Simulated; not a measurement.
# Cost against result

The pair of SiH4O (SMILES [SiH3]O, atoms 1–6) and CF4 (SMILES FC(F)(F)F, atoms 7–11), both closed shells, in one local arrangement (a lower one may exist), relaxed at PBE0-D4/def2-TZVP:

```xyz
11
angstrom
Si -0.2558 0.6542 -1.9188
O 0.0039 -0.9711 -1.8652
H 0.6862 1.3874 -1.0274
H -0.0329 1.0576 -3.3259
H -1.6418 1.0087 -1.5071
H -0.0340 -1.4010 -1.0102
F -0.0198 -0.8272 3.3264
C 0.2553 -0.3426 2.1356
F 1.2929 0.4600 2.2089
F 0.5329 -1.3432 1.3108
F -0.7870 0.3173 1.6731
```

Interaction energies are counterpoise-corrected; the time is that of the whole pair.

Computed with an electronic-structure code (basis: as named in each row); correlated methods freeze the cores. B3LYP uses VWN-RPA correlation. Extrapolation: Hartree–Fock as exp(−7.88 √X), correlation as X^−2.97.

Times are rough, for one single point on 2 threads of a shared host (AMD EPYC 7R13), with one NVIDIA H100 (or a share of it) where marked.

The estimate by CCSD(T) at an estimated basis limit (MP2 extrapolated from triple and quadruple zeta, plus CCSD(T) − MP2 in triple zeta) is -0.052 eV.

```json
{"method": "HF", "basis": "STO-3G", "time (s)": "under 1", "interaction energy (eV)": "0.021", "method less estimate": "0.073"}
{"method": "PBE-D4", "basis": "STO-3G", "time (s)": "under 1", "interaction energy (eV)": "-0.065", "method less estimate": "-0.013"}
{"method": "SPW92", "basis": "def2-SVP", "time (s)": "1", "interaction energy (eV)": "-0.079", "method less estimate": "-0.027"}
{"method": "B3LYP-D4", "basis": "6-31G", "time (s)": "2", "interaction energy (eV)": "-0.064", "method less estimate": "-0.012"}
{"method": "PBE-D4", "basis": "def2-SVP", "time (s)": "2", "interaction energy (eV)": "-0.070", "method less estimate": "-0.018"}
{"method": "PBE0-D4", "basis": "def2-SVP", "time (s)": "3", "interaction energy (eV)": "-0.062", "method less estimate": "-0.010"}
{"method": "BLYP-D4", "basis": "def2-TZVPPD", "time (s)": "4 (H100)", "interaction energy (eV)": "-0.044", "method less estimate": "0.008"}
{"method": "PBE-D4", "basis": "def2-TZVPPD", "time (s)": "4 (H100)", "interaction energy (eV)": "-0.061", "method less estimate": "-0.009"}
{"method": "r2SCAN-D4", "basis": "def2-TZVPPD", "time (s)": "4 (H100)", "interaction energy (eV)": "-0.061", "method less estimate": "-0.009"}
{"method": "revPBE-D4", "basis": "def2-TZVPPD", "time (s)": "4 (H100)", "interaction energy (eV)": "-0.042", "method less estimate": "0.010"}
{"method": "B3LYP-D4", "basis": "def2-TZVPPD", "time (s)": "5 (H100)", "interaction energy (eV)": "-0.052", "method less estimate": "0.000"}
{"method": "HSE06-D4", "basis": "def2-TZVPPD", "time (s)": "5 (H100)", "interaction energy (eV)": "-0.055", "method less estimate": "-0.003"}
{"method": "PBE0-D4", "basis": "def2-TZVPPD", "time (s)": "6 (H100)", "interaction energy (eV)": "-0.055", "method less estimate": "-0.003"}
{"method": "B97M-V", "basis": "def2-TZVPPD", "time (s)": "6 (H100)", "interaction energy (eV)": "-0.056", "method less estimate": "-0.004"}
{"method": "wB97M-V", "basis": "def2-SVP", "time (s)": "7", "interaction energy (eV)": "-0.059", "method less estimate": "-0.007"}
{"method": "wB97X-V", "basis": "def2-TZVPPD", "time (s)": "8 (H100)", "interaction energy (eV)": "-0.060", "method less estimate": "-0.008"}
{"method": "B2PLYP", "basis": "def2-TZVPPD", "time (s)": "8 (H100)", "interaction energy (eV)": "-0.013", "method less estimate": "0.039"}
{"method": "MP2", "basis": "def2-QZVPPD", "time (s)": "10 (H100)", "interaction energy (eV)": "-0.043", "method less estimate": "0.009"}
{"method": "wB97M-V", "basis": "def2-TZVPPD", "time (s)": "10 (H100)", "interaction energy (eV)": "-0.056", "method less estimate": "-0.004"}
{"method": "CCSD(T)", "basis": "def2-SVP", "time (s)": "26", "interaction energy (eV)": "-0.017", "method less estimate": "0.035"}
{"method": "CCSD(T)", "basis": "def2-TZVPPD", "time (s)": "31 (H100)", "interaction energy (eV)": "-0.045", "method less estimate": "0.007"}
```

The T1 diagnostic stays at or below 0.012.
